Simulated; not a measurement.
The numbers below are computed, except where a source is named.
U3+, 89 electrons, occupied as [Rn] 5f3.

Level of theory: scalar-relativistic Kohn-Sham, r2SCAN, spin-unpolarised, spherical densities, finite nucleus; meta-GGA in the generalised Kohn-Sham scheme; Fermi nuclear charge, rms radius 5.8571 fm (a radial shooting solver on a logarithmic mesh with Libxc functionals).

Energy parts (Ry):
total: -55926.7110
kinetic: 65684.9526
electron-nucleus: -141338.7503
Hartree: 20670.0516
exchange-correlation: -942.9649

Orbitals (lengths in bohr, moments of r in powers of bohr; <r^-3> diverges for s and p1/2):
| orbital | occ. | eigenvalue (Ry) | <r^4> | <r^2> | <r^-3> |
|---|---|---|---|---|---|
| 1s | 2 | -8531.250 | 1.962e-07 | 0.0002620 | - |
| 2s | 2 | -1599.264 | 0.00002686 | 0.003912 | - |
| 2p | 6 | -1329.638 | 0.00002444 | 0.003497 | 47520 |
| 3s | 2 | -406.1379 | 0.0009454 | 0.02502 | - |
| 3p | 6 | -331.0039 | 0.001128 | 0.02684 | 11550 |
| 3d | 10 | -265.4577 | 0.0008733 | 0.02238 | 1280 |
| 4s | 2 | -105.3694 | 0.01910 | 0.1156 | - |
| 4p | 6 | -80.73354 | 0.02647 | 0.1347 | 3034 |
| 4d | 10 | -55.74324 | 0.03341 | 0.1473 | 306.8 |
| 4f | 14 | -29.29818 | 0.03883 | 0.1473 | 68.33 |
| 5s | 2 | -24.76626 | 0.3506 | 0.5001 | - |
| 5p | 6 | -17.17442 | 0.5756 | 0.6345 | 708.1 |
| 5d | 10 | -9.06748 | 1.196 | 0.8875 | 58.62 |
| 6s | 2 | -5.24800 | 8.374 | 2.425 | - |
| 6p | 6 | -3.39059 | 18.19 | 3.543 | 118.6 |
| 5f | 3 | -1.85222 | 11.55 | 2.400 | 5.761 |

The highest occupied level is 5f at -25.201 eV. The density falls to 0.001 e/bohr^3 at r = 3.59 bohr.

The calculation behind this took 0.2 s of wall time on one thread (processor not recorded).
